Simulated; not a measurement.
One composition, many first guesses: [BO(CH3)2]−. Multiplicity 1 throughout.

Method: PBE0-D3(BJ)/def2-TZVPD, restricted.

```json
[
 {"": "A", "start": "T-shaped, trans C/O", "first stationary point": "first-order saddle (Cs; trigonal planar; against the end: another conformation, C–B–C–H torsions 0/59/122/180° against 59/60/179/180°)", "final structure": "same bonds, trigonal planar", "point group": "C2v", "ΔE (kcal/mol)": "0.0"},
 {"": "B", "start": "trigonal planar", "first stationary point": "minimum", "final structure": "same bonds, trigonal planar", "point group": "C2v", "ΔE (kcal/mol)": "0.0"},
 {"": "C", "start": "pyramidal, angles summing to 284°", "first stationary point": "minimum", "final structure": "same bonds, trigonal planar", "point group": "C2v", "ΔE (kcal/mol)": "0.0"},
 {"": "D", "start": "T-shaped, trans C/C", "first stationary point": "first-order saddle (Cs; trigonal planar; against the end: another conformation, C–B–C–H torsions 0/59/122/180° against 58/60/179°)", "final structure": "same bonds, trigonal planar", "point group": "C2v", "ΔE (kcal/mol)": "0.0"}
]
```

A symmetric start tends to keep its symmetry and may stop on a saddle point; such points were followed down their imaginary modes. ΔE is the electronic energy of the final structure above the lowest one found. Bonds are judged by distance (1.2 times the sum of covalent radii, 1.32 for bridging hydrogen, 1.5 where pieces are held stiffly; atoms across a flat four-ring of two O, N, S or halogen bridges, and doubly bridged s-block atoms, are not joined). An optimiser finds the nearest stationary point, so a lower structure may exist.
